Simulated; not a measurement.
Reactions of `CN([SiH2]F)[SiH2]Cl`.

Program: an electronic-structure code. Geometries: PBE0-D4/def2-TZVP. ΔE: electronic, gas phase. CBS: MP2 limit from def2 TZ/QZ plus the TZ coupled-cluster correction, frozen cores. This one scheme is used for every species. DFT in def2-TZVPP. def2 core potentials past Kr. For Sn outer-core shells are correlated without core-valence functions, which leaves a few kJ/mol of doubt a bond. Each species was taken in one conformer, which may not be the lowest.

```json
{"reaction": "`CN([SiH2]F)[SiH2]Cl` + `CC(N)=O` → `CC(=O)N[SiH2]Cl` + `CN[SiH2]F`", "ωB97X-V (kJ/mol)": "2", "CCSD(T)/CBS(def2) (kJ/mol)": "2"}
{"reaction": "`CN([SiH2]F)[SiH2]Cl` + `N[SiH3]` → `F[SiH2]N[SiH3]` + `CN[SiH2]Cl`", "ωB97X-V (kJ/mol)": "-9", "CCSD(T)/CBS(def2) (kJ/mol)": "-8"}
{"reaction": "`CN([SiH2]F)[SiH2]Cl` + `[SiH3]N[SiH3]` → `F[SiH2]N([SiH3])[SiH3]` + `CN[SiH2]Cl`", "ωB97X-V (kJ/mol)": "-7", "CCSD(T)/CBS(def2) (kJ/mol)": "-7"}
{"reaction": "`CN([SiH2]F)[SiH2]Cl` + `[CH3][SnH3]` → `[CH3][SnH2][SiH2]F` + `CN[SiH2]Cl`", "ωB97X-V (kJ/mol)": "58", "CCSD(T)/CBS(def2) (kJ/mol)": "57"}
```

Largest T1 diagnostic: 0.014, for `CC(N)=O`.

Wall times of runs on species here: PBE0-D4/def2-TZVP vibrational analysis (8 runs), 15 s to 3.6 min each. They ran on 2 to 4 threads of various AMD EPYC and Arm Neoverse processors (where recorded), plus one NVIDIA H100 GPU for one of the runs. Some shared hosts and GPUs; development build.
